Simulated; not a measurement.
The numbers below are computed, except where a source is named.
Exchange energies: the exact (Fock) value of the Kohn-Sham orbitals and density-functional approximations, as 100 (|E| - |E exact|)/|E exact|, negative where the magnitude is too small. Species: Hs2+ [Rn] 5f14 6d5 7s1; Tb4+ [Xe] 4f7; Zn [Ar] 3d10 4s2; Mn [Ar] 3d5 4s2; Fr57+ [Ar] 3d10 4s2. Level of theory: non-relativistic Kohn-Sham, r2SCAN, spin-polarised, spherical densities, point nucleus; meta-GGA in the generalised Kohn-Sham scheme (a radial shooting solver on a logarithmic mesh with Libxc functionals). Every spin shell is full or empty, so the densities are truly spherical. Functionals are evaluated on that one density, not self-consistently.

\begin{tabular}{lrrrrr}
functional & Hs2+ & Tb4+ & Zn & Mn & Fr57+ \\ \hline
exact (hartree) & -561.068 & -241.446 & -69.4940 & -50.9188 & -269.455 \\
LDA & -3.34 & -4.22 & -5.65 & -6.45 & -5.11 \\
PBE & -0.35 & -0.32 & -0.06 & -0.28 & -0.51 \\
revPBE & -0.28 & -0.20 & +0.16 & -0.01 & -0.33 \\
RPBE & -0.26 & -0.16 & +0.24 & +0.10 & -0.26 \\
PW91 & +0.01 & +0.09 & +0.38 & +0.15 & -0.11 \\
PW86 & -0.50 & -0.23 & +0.53 & +0.47 & -0.29 \\
AM05 & -3.19 & -3.96 & -5.12 & -5.78 & -4.67 \\
APBE & +0.16 & +0.34 & +0.85 & +0.70 & +0.23 \\
revTPSS & -0.90 & -0.86 & -0.42 & -0.50 & -1.06 \\
r2SCAN & -0.26 & -0.09 & +0.25 & +0.12 & -0.24 \\
MS2 & -0.70 & -0.58 & -0.05 & -0.03 & -0.72 \\
TASK & -1.62 & -1.98 & -2.44 & -2.74 & -2.22 \\
MVS & +0.02 & +0.12 & +0.25 & +0.03 & -0.12 \\
\end{tabular}

Run times: 5 timed runs behind this needed 0.12 to 0.31 s of wall time each (median 0.16 s), on one thread (processor not recorded).
